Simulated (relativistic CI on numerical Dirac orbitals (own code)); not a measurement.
# Cf2+ (5f10) in a crystal field

Calculated by Dirac-Coulomb-Breit CI, KLI orbitals optimised for each configuration, QED by a radiative potential, valence Slater integrals scaled by 0.8, one configuration in a parametric crystal field (own radial code).

Field parameters in Wybourne normalisation; cubic f-shell fields have B⁴₄ = √(5/14) B⁴₀ and B⁶₄ = −√(7/2) B⁶₀. The field is a parameter set, without covalency.

S is read from ⟨S²⟩ = S(S + 1).

Powder χT (cm³ K mol⁻¹) by Van Vleck's formula, with temperature-independent terms:

```tsv
Field	2 K	5 K	10 K	20 K	50 K	100 K	200 K	300 K
C2v, B20 = 800, B22 = 260, B40 = -810, B42 = -240, B44 = 910, B60 = 870, B62 = 50, B64 = 850, B66 = 110 cm⁻¹	3.41	6.01	7.41	8.86	11.2	12.3	13	13.2
D3d, B20 = 1060, B40 = 270, B43 = 980, B60 = 390, B63 = 700, B66 = 420 cm⁻¹	9.37	9.52	9.76	10.2	11.4	12.3	13	13.2
D3h, B20 = 1480, B40 = -290, B60 = 340, B66 = 900 cm⁻¹	9.1	9.5	10.2	11.2	12.2	12.7	13.1	13.2
D4h, B20 = -1150, B40 = 250, B44 = 1490, B60 = -370, B64 = 360 cm⁻¹	6.91	10.4	11.3	11.8	12.4	12.9	13.2	13.3
D4h, B20 = 2050, B40 = 2490, B44 = -640, B60 = -560, B64 = 840 cm⁻¹	10.8	11.4	11.6	11.8	12.3	12.6	13	13.2
Oh, B40 = -720, B60 = -970 cm⁻¹	7.55	7.68	7.89	8.32	9.55	11	12.4	12.8
```

Q: For D4h, B20 = -1150, B40 = 250, B44 = 1490, B60 = -370, B64 = 360 cm⁻¹: what effective moment follows at 300 K?

A: μ_eff = √(8χT) = 10.31 μB. The LS value g√(J(J + 1)) of the free ion's ⁵I8 level is 10.61 μB. The level holds only 76 % of that term, so intermediate coupling accounts for much of any difference.
